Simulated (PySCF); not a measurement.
Match each property card to its molecule.

Structures:
1. `C1C[C@H]2CCC[C@@H]1C2`
2. `O=CCc1ccccc1`
3. `F[C](F)(F)[Cu]<-[PH3]`
4. `CC1(C)CS1`

Card P (geometry PBE0-D3(BJ)/def2-SVP):
* Rotational constants A, B, C: 4.092, 0.981, 0.857 GHz
* Static isotropic polarisability (CAM-B3LYP/def2-SVPD): 94.3 au
* 13C chemical shifts (computed TMS as zero) by class (GIAO PBE0/pcSseg-1): 200.5 (1 C), 136.8 (1 C), 136.0 (2 C), 134.9 (2 C), 133.3 (1 C), 55.5 (1 C) ppm
* Vertical ionisation energy (ΔSCF CAM-B3LYP/def2-SVPD): 9.17 eV
* Isotropic shieldings of nuclei other than C and H, by class (GIAO PBE0/pcSseg-1): -362 (1 O) ppm
* Largest of the computed one-bond spin–spin couplings (means over like bonds) (B3LYP/pcJ-1, spin–dipole term left out): 13C–1H +179.1, 13C–1H +167.9, 13C–1H +167.1 (×2), 13C–1H +165.2 (×2), 13C–1H +136.0 (×2) Hz
* Point group: C1

Card Q (geometry PBE0-D3(BJ)/def2-SVP):
* Rotational constants A, B, C: 5.444, 0.864, 0.864 GHz
* Static isotropic polarisability (CAM-B3LYP/def2-SVPD): 65.2 au
* HOMO energy (CAM-B3LYP/def2-SVPD): -8.14 eV
* 13C chemical shifts (computed TMS as zero) by class (GIAO B3LYP/pcSseg-1 (pcSseg-2 on Cu)): 150.5 (1 C) ppm
* Dipole moment (CAM-B3LYP/def2-SVPD): 9.12 D
* Strongest line among the 15 lowest singlet transitions (TDDFT CAM-B3LYP/def2-SVPD): S13 at 6.50 eV (191 nm, f = 0.207)

Card R (geometry PBE0-D3(BJ)/def2-SVP):
- Rotational constants A, B, C: 2.743, 2.436, 1.998 GHz
- Static isotropic polarisability (CAM-B3LYP/def2-SVPD): 87.0 au
- Dipole moment (CAM-B3LYP/def2-SVPD): 0.04 D
- HOMO energy (CAM-B3LYP/def2-SVPD): -9.60 eV
- Lowest triplet excitation (Tamm–Dancoff) (TDA CAM-B3LYP/def2-SVPD): 7.92 eV

Card S (geometry PBE0-D3(BJ)/def2-SVP):
- Rotational constants A, B, C: 5.545, 3.491, 3.015 GHz
- Static isotropic polarisability (CAM-B3LYP/def2-SVPD): 68.3 au
- 13C chemical shifts (computed TMS as zero) by class (GIAO PBE0/pcSseg-1): 41.9 (1 C), 38.6 (1 C), 30.6 (2 C) ppm
- Lowest triplet excitation (Tamm–Dancoff) (TDA CAM-B3LYP/def2-SVPD): 4.38 eV
- HOMO energy (CAM-B3LYP/def2-SVPD): -7.80 eV

Species are written as SMILES; each is one conformer at its optimised geometry, gas phase, non-relativistic unless stated; the electronic structure was computed with PySCF and density fitting. NMR classes are plain means over equivalent atoms (diastereotopic ones count apart unless rotation or inversion swaps them), as if these changed places fast.

Which card belongs to which structure?

P = 2, Q = 3, R = 1, S = 4. What ties each card to its structure:
- 1 (card R), C8H14, monoisotopic mass 110.1 u, 8 heavy atoms: an asymmetric top with C = 1.998 GHz; polarisability 87.0 au for 62 electrons; a dipole under 0.05 D.
- 2 (card P), C8H8O, monoisotopic mass 120.1 u, 9 heavy atoms: 8 C in 6 classes; point group C1; the least shielded carbon (200.5 ppm) is an aldehyde carbon; an asymmetric top with C = 0.857 GHz, the lowest such constant on the cards; polarisability 94.3 au for 64 electrons, the largest shown.
- 3 (card Q), CH3CuF3P, monoisotopic mass 165.9 u, 6 heavy atoms: 1 C in 1 class; a nearly prolate symmetric top with C = 0.864 GHz; polarisability 65.2 au for 80 electrons, the smallest shown; dipole 9.12 D.
- 4 (card S), C4H8S, monoisotopic mass 88.0 u, 5 heavy atoms: 4 C in 3 classes; the least shielded carbon (41.9 ppm) is an sp3 carbon bound to sulfur; an asymmetric top with C = 3.015 GHz, the highest such constant on the cards; polarisability 68.3 au for 48 electrons.

Wall times: PBE0/pcSseg-1 NMR shielding (2 runs, 13 to 17 atoms), 12 to 25 s each; B3LYP/pcSseg-1 Cu:pcSseg-2 NMR shielding (9 atoms), 24 s; PBE0-D3(BJ)/def2-SVP geometry optimisation (4 runs, 9 to 22 atoms), 21 s to 2.5 min each; B3LYP/pcJ-1 indirect spin-spin coupling (17 atoms), 70 s; TDDFT CAM-B3LYP/def2-SVPD (4 runs, 9 to 22 atoms), 34 s to 7.1 min each. They ran on one thread of Intel Xeon Platinum 8259CL (where recorded). The times give a sense of scale, and aren't a controlled comparison. Some hosts were shared, so the times are rough.
